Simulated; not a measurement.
The numbers below are computed, except where a source is named.
Orbital eigenvalues (eV) of the protactinium ion Pa75+, [Ne] 3s2 3p4, of relativity; Dirac values are averaged over j with weights 2j + 1. Spin-unpolarised spherical Kohn-Sham, PBE, point nucleus unless stated (finite: rms radius 5.6995 fm), a radial shooting solver on a logarithmic mesh with Libxc functionals. A level marked "c x" has the speed of light scaled by that factor and shares open shells by 2j + 1; other Dirac levels either fill j = l - 1/2 first or share by 2j + 1.

shell       non-rel.
1s           -104780
2s            -23292
2p            -22811
3s           -9653.6
3p           -9466.2
3d (empty)   -9178.8
4s (empty)   -5241.4

Give the values at the level "Dirac, c x 0.85".

Answer. 
shell       Dirac, c x 0.85  change of magnitude (%)
1s                  -128500                   +22.64
2s                   -30159                   +29.48
2p                   -25288                   +10.86
3s                   -11750                   +21.72
3p                   -10366                    +9.51
3d (empty)          -9318.8                    +1.53
4s (empty)          -6111.2                   +16.59

Of two timed runs behind this, the shorter needed 0.05 s of wall time and the longer 0.07 s, on one thread (processor not recorded).
